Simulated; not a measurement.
Sc, 21 electrons, occupied as [Ar] 3d1 4s1 5s1 (not the ground configuration). Calculated with a radial shooting solver on a logarithmic mesh with Libxc functionals: scalar-relativistic Kohn-Sham, PBE, spin-polarised, spherical densities, finite nucleus; open shells are filled with parallel spins first; Fermi nuclear charge, rms radius 3.5459 fm.

X-ray form factor f0, the Fourier transform of the density (f0(0) = 21):

| sin(theta)/lambda (1/angstrom) | f0 (electrons) |
|---|---|
| 0.05 | 19.588 |
| 0.1 | 18.196 |
| 0.15 | 16.719 |
| 0.2 | 15.178 |
| 0.25 | 13.744 |
| 0.3 | 12.428 |
| 0.4 | 10.238 |
| 0.5 | 8.698 |
| 0.6 | 7.685 |
| 0.8 | 6.450 |
| 1 | 5.490 |
| 1.25 | 4.339 |
| 1.5 | 3.349 |
| 2 | 2.092 |

The run behind this took 0.25 s (wall time) on one thread (processor not recorded).
